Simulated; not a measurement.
Values are calculated unless marked as measured or tabulated.
Trend from V2+ to Db2+: ionisation energy by Delta-SCF between NIST ground configurations, and size. Code: a radial shooting solver on a logarithmic mesh with Libxc functionals. Model: scalar-relativistic Kohn-Sham, PBEsol, spin-polarised, spherical densities, point nucleus; open shells are filled with parallel spins first (spin-orbit coupling, left out, can overturn this in heavy ions).

species      configuration  IE (eV)  NIST (eV)       kind  outermost  <r> outermost (bohr)
V2+               [Ar] 3d3   29.855     29.311       exp.         3d                  1.30
Nb2+              [Kr] 4d3   25.534     25.040  semi-emp.         4d                  1.84
Ta2+         [Xe] 4f14 5d3   24.443         23     theory         5d                  1.97
Db2+     [Rn] 5f14 6d2 7s1   25.365         23     theory         7s                  2.72

Reference values: NIST Atomic Spectra Database (exp. = measured, semi-emp. = semi-empirical, theory = theoretical value adopted there). Open shells are spherical and high-spin; term and fine-structure splittings are not resolved. Spin-orbit splitting is averaged out at the scalar-relativistic level.

Timing: 8 timed runs behind this took 0.18 to 0.62 s of wall time each (median 0.36 s), on one thread (processor not recorded).
